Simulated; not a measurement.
The neon ion Ne3+, 7 electrons, occupied as [He] 2s2 2p1 3d2 (not the ground configuration).

All-electron calculation, non-relativistic Kohn-Sham, LDA (Slater exchange, Perdew-Wang correlation), spin-polarised, spherical densities, point nucleus; open shells are filled with parallel spins first. Program: a radial shooting solver on a logarithmic mesh with Libxc functionals.

Energy parts (hartree):
total: -117.92238
kinetic: 117.61619
electron-nucleus: -261.68269
Hartree: 34.68844
exchange-correlation: -8.54433

Orbitals (lengths in bohr, moments of r in powers of bohr; r(max) is where P^2 peaks):
orbital	occ.	eigenvalue (hartree)	r(max)	<r^2>	<r^4>	<r>
1s up	1	-35.23503	0.1033	0.03379	0.002952	0.1584
1s down	1	-35.16736	0.1032	0.03364	0.002925	0.1581
2s up	1	-4.86307	0.6193	0.6558	0.7505	0.7456
2s down	1	-4.69193	0.6214	0.6604	0.7607	0.7482
2p up	1	-4.14626	0.5167	0.5602	0.6358	0.6754
2p down	0	-3.96283	0.5196	0.5670	0.6517	0.6793
3s up	0	-1.37757	1.886	4.859	35.28	2.068
3s down	0	-1.24604	1.914	5.151	40.28	2.125
3p up	0	-1.18680	1.920	5.189	41.60	2.124
3p down	0	-1.05860	1.962	5.622	49.78	2.206
3d up	2	-0.93817	1.717	4.972	42.52	2.063
3d down	0	-0.81319	1.772	5.630	56.30	2.185

The highest occupied level is 3d up at -25.529 eV. The configuration is held as typed, so some empty levels lie below it. The density falls to 0.001 e/bohr^3 at r = 3.63 bohr. Virial ratio -V/T = 2.00260. Spin moment in Bohr magnetons: 3. The electron density at the nucleus is 632.7 e/bohr^3. Summed over all electrons, <r^2> = 11.89 bohr^2, which gives a Langevin (diamagnetic) susceptibility term of -9.42 x 10^-6 cm^3/mol. The spin density at the nucleus is -0.4425 e/bohr^3 (1s -0.8038, 2s 0.3613), a Fermi contact field of -23.2 T.

The run behind this took 0.08 s (wall time) on one thread (processor not recorded).
